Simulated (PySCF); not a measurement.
AlH6P3. Atoms are numbered in the order given.

```xyz
10

Al    -0.0245     0.0059     0.0000
P     -0.1156    -2.3254     0.0000
H      0.8436    -2.4554     1.0519
H      0.8436    -2.4554    -1.0519
P      0.1229     1.1632    -2.0196
H     -0.8781     2.1208    -1.6682
H     -0.7832     0.2878    -2.6947
P      0.1229     1.1632     2.0196
H     -0.7832     0.2878     2.6947
H     -0.8781     2.1208     1.6682
```
Charge 0, spin multiplicity 1.

Geometry: PBE0-D3(BJ)/def2-SVP. The values are those of a single conformer.

Computed with PySCF with HF/def2-TZVP.

Atomic charges (e):

```csv
atom,IAO,Löwdin,meta-Löwdin,Mulliken
Al1,0.64,-0.32,0.61,0.57
P2,-0.13,0.06,-0.18,-0.30
H3,-0.04,0.02,-0.01,0.06
H4,-0.04,0.02,-0.01,0.06
P5,-0.13,0.07,-0.18,-0.30
H6,-0.04,0.02,-0.01,0.05
H7,-0.04,0.02,-0.01,0.05
P8,-0.13,0.07,-0.18,-0.30
H9,-0.04,0.02,-0.01,0.05
H10,-0.04,0.02,-0.01,0.05
```
